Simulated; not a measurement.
Reactions of C$_{2}$H$_{7}$ClGeSe, SMILES `[CH3][Ge]([CH3])([Cl])[SeH]`.

Isolated molecules relaxed with PBE0-D4/def2-TZVP; ΔE leaves out vibrations. CCSD(T)/CBS adds triple-zeta CCSD(T) − MP2 to the extrapolated MP2 energy (def2 sets, frozen cores). This one scheme is used for every species. Functionals use def2-TZVPP. def2 core potentials past Kr. For Ga, Ge, Mg, Se, Sn, Te outer-core shells are correlated without core-valence functions, which leaves a few kJ/mol of doubt a bond. Scalar relativity is left out up to krypton. Each species was taken in one conformer, which may not be the lowest.

```json
{"reaction": "`[CH3][Ge]([CH3])([Cl])[SeH]` + `C[O][Mg][OH]` → `C[O][Mg][O]C` + `[CH3][GeH]([Cl])[SeH]`", "ωB97M-V (kcal/mol)": "24.0", "MP2/CBS(def2) (kcal/mol)": "27.5", "ωB97X-V (kcal/mol)": "22.9", "HF/CBS(def2) (kcal/mol)": "18.9"}
{"reaction": "`[CH3][Ge]([CH3])([Cl])[SeH]` + `[OH][GaH][SeH]` → `[CH3][GeH]([Cl])[SeH]` + `C[O][GaH][SeH]`", "ωB97M-V (kcal/mol)": "24.4", "MP2/CBS(def2) (kcal/mol)": "27.7", "ωB97X-V (kcal/mol)": "23.2", "HF/CBS(def2) (kcal/mol)": "20.6"}
{"reaction": "`[CH3][Ge]([CH3])([Cl])[SeH]` + `[CH3][Sn]([F])([F])[F]` → `[F][Sn]([F])([F])[SeH]` + `[CH3][Ge]([CH3])([CH3])[Cl]`", "ωB97M-V (kcal/mol)": "1.1", "MP2/CBS(def2) (kcal/mol)": "1.6", "ωB97X-V (kcal/mol)": "1.0", "HF/CBS(def2) (kcal/mol)": "0.2"}
{"reaction": "`[CH3][Ge]([CH3])([Cl])[SeH]` + H–F → `[CH3][Ge]([CH3])([F])[Cl]` + H₂Se", "ωB97M-V (kcal/mol)": "-3.6", "MP2/CBS(def2) (kcal/mol)": "1.3", "ωB97X-V (kcal/mol)": "-4.7", "HF/CBS(def2) (kcal/mol)": "-8.4"}
{"reaction": "`[CH3][Ge]([CH3])([Cl])[SeH]` + `CC(C)NB(F)Cl` → `FB(Cl)[SeH]` + `CC(C)[NH][Ge]([CH3])([CH3])[Cl]`", "ωB97M-V (kcal/mol)": "28.0", "MP2/CBS(def2) (kcal/mol)": "26.6", "ωB97X-V (kcal/mol)": "27.2", "HF/CBS(def2) (kcal/mol)": "31.2"}
{"reaction": "`[CH3][Ge]([CH3])([Cl])[SeH]` + `[OH][Ga]([OH])[OH]` → `C[O][Ga]([OH])[OH]` + `[CH3][GeH]([Cl])[SeH]`", "ωB97M-V (kcal/mol)": "24.9", "MP2/CBS(def2) (kcal/mol)": "28.4", "ωB97X-V (kcal/mol)": "23.7", "HF/CBS(def2) (kcal/mol)": "20.9"}
{"reaction": "`[CH3][Ge]([CH3])([Cl])[SeH]` + `CC(C)N[Si](Cl)(Cl)Cl` → `CC(C)[NH][Ge]([CH3])([CH3])[Cl]` + `Cl[Si](Cl)(Cl)[SeH]`", "ωB97M-V (kcal/mol)": "15.2", "MP2/CBS(def2) (kcal/mol)": "13.8", "ωB97X-V (kcal/mol)": "14.9", "HF/CBS(def2) (kcal/mol)": "18.2"}
{"reaction": "`[CH3][Ge]([CH3])([Cl])[SeH]` + H₂Se → `[SeH][SeH]` + `[CH3][GeH]([CH3])[Cl]`", "ωB97M-V (kcal/mol)": "16.1", "MP2/CBS(def2) (kcal/mol)": "18.5", "ωB97X-V (kcal/mol)": "15.9", "HF/CBS(def2) (kcal/mol)": "14.3"}
{"reaction": "`[CH3][Ge]([CH3])([Cl])[SeH]` + `[SiH3][TeH]` → `[CH3][GeH]([CH3])[Cl]` + `[SeH][SiH2][TeH]`", "ωB97M-V (kcal/mol)": "1.6", "MP2/CBS(def2) (kcal/mol)": "1.1", "ωB97X-V (kcal/mol)": "1.6", "HF/CBS(def2) (kcal/mol)": "1.7"}
```

Q: Give the CCSD(T)/CBS values in the same order. (Estimate.)

A: the program gave: 25.0, 25.3, 1.1, -1.0, 26.5, 26.0, 13.9, 17.1, 1.1 kcal/mol.

Largest T1 diagnostic: 0.014, for `[OH][Ga]([OH])[OH]`.

Wall-clock times of runs on species here (2 to 22 atoms): PBE0-D4/def2-TZVPP single point (23 runs), 0.15 to 19 s each on 2 to 6 threads, plus one NVIDIA H100 GPU for 4 of the runs; wB97X-V/def2-TZVPP single point (23 runs), 0.4 to 41 s each on 2 to 6 threads, plus one NVIDIA H100 GPU for 4 of the runs; B97M-V/def2-TZVPP single point (20 runs), 0.45 to 34 s each on 2 to 6 threads, plus one NVIDIA H100 GPU for 3 of the runs; CCSD(T)/def2-TZVPP single point (23 runs), 0.25 s to 3.9 min each on 2 to 6 threads, plus one NVIDIA H100 GPU for 10 of the runs; PBE0-D4/def2-TZVP relaxation (23 runs), 0.76 s to 1.7 min each on 2 to 6 threads, plus one NVIDIA H100 GPU for 7 of the runs; PBE0-D4/def2-TZVP vibrational analysis (18 runs), 1.2 s to 4 min each on 2 to 4 threads, plus one NVIDIA H100 GPU for 2 of the runs. They ran on various AMD EPYC, Arm Neoverse and Intel Xeon processors (where recorded). Some hosts and some GPUs were shared, and the program was a development build.
